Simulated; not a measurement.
Pa11+, configuration [Hg]. All-electron calculation, scalar-relativistic Kohn-Sham, LB94 model potential, spin-polarised, spherical densities, finite nucleus; Fermi nuclear charge, rms radius 5.6995 fm. Program: a radial shooting solver on a logarithmic mesh with Libxc functionals.

Radial electron density D(r) = 4 pi r^2 rho(r):

```
   r/bohr * D(r) (the largest magnitude, 176, reaches the edge; | marks zero)
0.0007295 |   *
 0.000973 |     *
 0.001287 |        *
 0.001717 |            *
 0.002272 |                 *
 0.003006 |                      *
 0.004009 |                             *
 0.005305 |                                   *
 0.007075 |                                       *
 0.009362 |                                        *
  0.01239 |                                      *
  0.01652 |                                   *
  0.02186 |                                     *
  0.02916 |                                              *
  0.03858 |                                                      *
  0.05104 |                                                     *
  0.06808 |                                            *
  0.09007 |                                              *
   0.1201 |                                                     *
    0.159 |                                          *
   0.2103 |                               *
   0.2805 |                                     *
   0.3712 |                              *
    0.495 |               *
    0.655 |           *
   0.8667 |        *
    1.156 |   *
    1.529 |*
     2.04 *
    2.699 *
    3.571 *
```

D(r) has 4 maxima, at r = 0.00878, 0.0431, 0.120, 0.297 bohr, and minima at 0.0176, 0.0761, 0.212 bohr, inside which lie 1.85, 10.90, 30.09 electrons.

Time and hardware: the run behind this needed 0.29 s (wall time) on one thread (processor not recorded).
